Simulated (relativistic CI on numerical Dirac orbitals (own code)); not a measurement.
# Sensitivity of the levels of Og LXXXIV to α and to the nuclear radius

Computed by Dirac-Coulomb-Breit CI, KLI orbitals optimised for each configuration, derivatives by finite differences, unscaled Slater integrals, QED left out (own radial code, finite nucleus).

Configurations in the expansion (outside the closed core [Ar] 3d10): 4s2 4p5, 4s2 4p4 4d, 4s 4p6, 4s2 4p4 4f, 4s 4p5 4d, 4s 4p5 4f. Double excitations out of closed p, d and f shells are left out; levels of such configurations are missing from the list, as are those of other unlisted configurations, and high levels can miss mixing partners.

With x = (α/α₀)² − 1 an excitation energy changes as ω = ω₀ + qx; K = 2q/ω₀ is the relative enhancement. Terms are leading LS components, so labels can repeat. The field-shift factor is F = δν/δ⟨r²⟩ for the transition from the lowest level.

Lowest level 4s2 4p5 2P°_3/2.

```csv
Level,ω₀ (cm⁻¹),q (cm⁻¹),K,F (GHz/fm²)
4s2 4p4 4d 2D_3/2,2586694,279300,0.216,1000
4s2 4p4 4d 4D_5/2,2646266,287300,0.217,1010
4s2 4p4 4d 4P_1/2,2652095,287700,0.217,962
4s2 4p4 4d 2F_7/2,2657344,275800,0.208,990
4s2 4p4 4d 2D_3/2,2803971,290500,0.207,1020
4s2 4p4 4d 2F_7/2,4329085,2.114e+06,0.977,1820
4s2 4p4 4d 4F_9/2,4340197,2.113e+06,0.974,1810
4s2 4p4 4d 2P_1/2,4430372,2.133e+06,0.963,1680
4s2 4p4 4d 2D_5/2,4554737,2.124e+06,0.933,1860
4s2 4p4 4d 2P_3/2,4654423,2.141e+06,0.92,1840
4s2 4p4 4d 2D_5/2,4707493,2.146e+06,0.912,1790
4s2 4p4 4f 2F°_5/2,7327320,2.133e+06,0.582,2660
4s2 4p4 4f 4D°_3/2,7358822,2.135e+06,0.58,2680
4s2 4p4 4f 2G°_7/2,7383385,2.133e+06,0.578,2770
4s2 4p4 4f 4D°_1/2,7384412,2.147e+06,0.581,2640
4s2 4p4 4f 2G°_9/2,7389003,2.117e+06,0.573,2840
4s2 4p4 4f 2F°_5/2,7551014,2.14e+06,0.567,2810
4s2 4p4 4f 2G°_9/2,7913945,2.65e+06,0.67,3070
4s2 4p4 4f 4G°_11/2,7924182,2.642e+06,0.667,3130
4s2 4p4 4f 2D°_3/2,7980998,2.663e+06,0.667,3030
4s2 4p4 4f 2F°_7/2,8008705,2.657e+06,0.664,3090
4s2 4p4 4f 2D°_5/2,8047670,2.662e+06,0.662,3080
4s2 4p4 4f 2F°_7/2,8127401,2.662e+06,0.655,3110
```

At this charge energies of transitions that change n are usually good to better than 1 %, and those within a shell (Δn = 0) to a few per cent.
